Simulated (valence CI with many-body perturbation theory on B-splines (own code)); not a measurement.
## Energy levels of Fr XLVII

Computed by configuration interaction combined with many-body perturbation theory (CI+MBPT): five valence electrons over a frozen Dirac-Fock core [Kr], a basis of 7 s, 7 p, 8 d, 6 f, 4 g, 1 h functions for each j, with the one-electron correlation potential Σ1 (screened to all orders), the two-electron term Σ2, the three-electron term Σ3, Breit, model QED; selected single and double excitations, second order for the rest, scaled by the run's own slope (own B-spline code, finite nucleus).

No measured spectrum was set against this ion. As an estimate, large intervals hold to a few tenths of a per cent, small ones and those within an open d or f shell to about a per cent. Excitations out of the core, of the other parity, are not computed and may begin above about 167 eV (a cautious bound); beyond it only levels of the ground parity were kept, without lifetimes.

Levels 1 to 37 of 37, with energies above the lowest level, (4d3/2^4 4d5/2) J=5/2. "Leading %" is the weight of the configuration and term that name the level; weights of strongly mixed levels are sums over their largest components and can fall short. In the jj column 3d3/2^4 stands for four electrons in 3d with j = 3/2.

| No. | Configuration | Term | J | E (eV) | Leading % | Second component | Leading jj |
| --- | --- | --- | --- | --- | --- | --- | --- |
| 1 | 4d⁵ | ²D | 5/2 | 0.00 | 26 | 24 % 4d⁵ ⁴P | 4d3/2^4 4d5/2 (98 %) |
| 2 | 4d⁵ | ⁶S | 5/2 | 36.02 | 33 | 22 % 4d⁵ ²F | 4d3/2^3 4d5/2^2 (96 %) |
| 3 | 4d⁵ | ⁴G | 7/2 | 41.69 | 31 | 25 % 4d⁵ ²F | 4d3/2^3 4d5/2^2 (99 %) |
| 4 | 4d⁵ | ⁴D | 3/2 | 42.47 | 38 | 27 % 4d⁵ ⁴P | 4d3/2^3 4d5/2^2 (99 %) |
| 5 | 4d⁵ | ²H | 11/2 | 42.90 | 45 | 30 % 4d⁵ ⁴G | 4d3/2^3 4d5/2^2 (99 %) |
| 6 | 4d⁵ | ²G | 9/2 | 45.19 | 34 | 24 % 4d⁵ ⁴G | 4d3/2^3 4d5/2^2 (98 %) |
| 7 | 4d⁵ | ²D | 5/2 | 46.90 | 36 | 24 % 4d⁵ ⁴D | 4d3/2^3 4d5/2^2 (97 %) |
| 8 | 4d⁵ | ⁴P | 1/2 | 48.70 | 37 | 34 % 4d⁵ ²S | 4d3/2^3 4d5/2^2 (95 %) |
| 9 | 4d⁵ | ²F | 7/2 | 48.92 | 40 | 35 % 4d⁵ ²G | 4d3/2^3 4d5/2^2 (98 %) |
| 10 | 4d⁵ | ²D | 3/2 | 57.45 | 64 | 18 % 4d⁵ ⁴F | 4d3/2^3 4d5/2^2 (95 %) |
| 11 | 4d⁵ | ⁶S | 5/2 | 77.14 | 37 | 26 % 4d⁵ ²D | 4d3/2^2 4d5/2^3 (95 %) |
| 12 | 4d⁵ | ⁴D | 7/2 | 81.52 | 52 | 42 % 4d⁵ ⁴G | 4d3/2^2 4d5/2^3 (99 %) |
| 13 | 4d⁵ | ⁴G | 11/2 | 82.25 | 50 | 49 % 4d⁵ ²I | 4d3/2^2 4d5/2^3 (99 %) |
| 14 | 4d⁵ | ⁴G | 9/2 | 82.97 | 64 | 34 % 4d⁵ ²G | 4d3/2^2 4d5/2^3 (98 %) |
| 15 | 4d⁵ | ⁴D | 1/2 | 84.77 | 78 | 18 % 4d⁵ ²S | 4d3/2^2 4d5/2^3 (98 %) |
| 16 | 4d⁵ | ²I | 13/2 | 85.17 | 100 |  | 4d3/2^2 4d5/2^3 (100 %) |
| 17 | 4d⁵ | ⁴P | 3/2 | 85.82 | 53 | 35 % 4d⁵ ⁴F | 4d3/2^2 4d5/2^3 (98 %) |
| 18 | 4d⁵ | ²F | 5/2 | 86.22 | 42 | 33 % 4d⁵ ⁴D | 4d3/2^2 4d5/2^3 (98 %) |
| 19 | 4d⁵ | ²H | 9/2 | 89.23 | 52 | 48 % 4d⁵ ⁴F | 4d3/2^2 4d5/2^3 (100 %) |
| 20 | 4d⁵ | ²G | 7/2 | 90.19 | 61 | 35 % 4d⁵ ²F | 4d3/2^2 4d5/2^3 (99 %) |
| 21 | 4d⁵ | ⁴F | 5/2 | 90.86 | 65 | 26 % 4d⁵ ²D | 4d3/2^2 4d5/2^3 (99 %) |
| 22 | 4d⁵ | ²D | 3/2 | 91.00 | 83 | 16 % 4d⁵ ⁴D | 4d3/2^2 4d5/2^3 (95 %) |
| 23 | 4d⁵ | ⁴P | 1/2 | 93.95 | 48 | 42 % 4d⁵ ²P | 4d3/2^2 4d5/2^3 (92 %) |
| 24 | 4d⁵ | ²G | 7/2 | 94.40 | 48 | 32 % 4d⁵ ²F | 4d3/2^2 4d5/2^3 (98 %) |
| 25 | 4d⁵ | ²G | 9/2 | 98.47 | 80 | 10 % 4d⁵ ²H | 4d3/2^2 4d5/2^3 (98 %) |
| 26 | 4d⁵ | ²P | 3/2 | 105.08 | 74 | 23 % 4d⁵ ²D | 4d3/2^2 4d5/2^3 (98 %) |
| 27 | 4d⁵ | ²D | 5/2 | 107.30 | 81 | 9 % 4d⁵ ²F | 4d3/2^2 4d5/2^3 (96 %) |
| 28 | 4d⁵ | ⁴P | 5/2 | 123.59 | 34 | 26 % 4d⁵ ²F | 4d3/2 4d5/2^4 (97 %) |
| 29 | 4d⁵ | ²F | 7/2 | 128.16 | 28 | 27 % 4d⁵ ⁴F | 4d3/2 4d5/2^4 (99 %) |
| 30 | 4d⁵ | ⁴D | 3/2 | 129.39 | 32 | 28 % 4d⁵ ²D | 4d3/2 4d5/2^4 (99 %) |
| 31 | 4d⁵ | ²H | 11/2 | 129.46 | 54 | 27 % 4d⁵ ²I | 4d3/2 4d5/2^4 (99 %) |
| 32 | 4d⁵ | ²G | 9/2 | 132.36 | 50 | 19 % 4d⁵ ⁴F | 4d3/2 4d5/2^4 (98 %) |
| 33 | 4d⁵ | ²D | 5/2 | 134.44 | 57 | 23 % 4d⁵ ²F | 4d3/2 4d5/2^4 (96 %) |
| 34 | 4d⁵ | ²G | 7/2 | 136.01 | 50 | 36 % 4d⁵ ²F | 4d3/2 4d5/2^4 (98 %) |
| 35 | 4d⁵ | ²P | 1/2 | 138.87 | 44 | 38 % 4d⁵ ²S | 4d3/2 4d5/2^4 (95 %) |
| 36 | 4d⁵ | ²D | 3/2 | 146.94 | 74 | 16 % 4d⁵ ²P | 4d3/2 4d5/2^4 (97 %) |
| 37 | 4d⁵ | ²D | 5/2 | 174.04 | 36 | 24 % 4d⁵ ²F | 4d5/2^5 (98 %) |

The ionisation energy to 4d⁴ ³P0 of the next ion comes out as 2451.2 eV (NIST: 2450 ± 4 eV (theoretical)). All 37 levels together are meant to be complete up to 167.14 eV.

Cost: the calculation behind this took 8.2 min (wall time) on one thread of Intel Xeon at 2.3 GHz. The host was shared, so the time is rough.
